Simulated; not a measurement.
Reactions of C2H7AlSi, SMILES `[CH2]1[AlH][CH2][SiH2]1`.

Computed with an electronic-structure code on PBE0-D4/def2-TZVP structures; ΔE is electronic, products minus reactants. CBS: MP2 limit from def2 TZ/QZ plus the TZ coupled-cluster correction, frozen cores. This one scheme is used for every species, atoms too. DFT in def2-TZVPP. Open shells (•) are unrestricted, without spin–orbit coupling. Spin–orbit coupling would lower the free atoms: a little for Al, C, Si. One conformer a species, not always the lowest.

```csv
reaction,CCSD(T)/CBS(def2) (kJ/mol)
`[CH2]1[AlH][CH2][SiH2]1` → Al• + 2 C• + 7 H• + Si•,3777
`[CH2]1[AlH][CH2][SiH2]1` → `C[CH]1[AlH][SiH2]1`,?
`[CH2]1[AlH][CH2][SiH2]1` → `C=C[SiH2][AlH2]`,118
`[CH2]1[AlH][CH2][SiH2]1` → `C[SiH]1[CH2][AlH]1`,109
`[CH2]1[AlH][CH2][SiH2]1` → `[AlH2][CH]1C[SiH2]1`,122
```

(1) Fill in the missing values. (An estimate is asked.)

Largest T1 diagnostic: 0.018, for Al•.

## Answers

(1) Computed: `[CH2]1[AlH][CH2][SiH2]1` → `C[CH]1[AlH][SiH2]1`: +160.6 kJ/mol.

Wall times of runs on species here (11 atoms): PBE0-D4/def2-TZVPP single point (5 runs), 2.9 to 5.5 s each; CCSD(T)/def2-TZVPP single point (5 runs), 4.6 to 8.5 min each. They ran on 2 to 4 threads of AMD EPYC 9B14 or Arm Neoverse V1 (where recorded). Some hosts were shared, so the times are rough. The program was a development build.
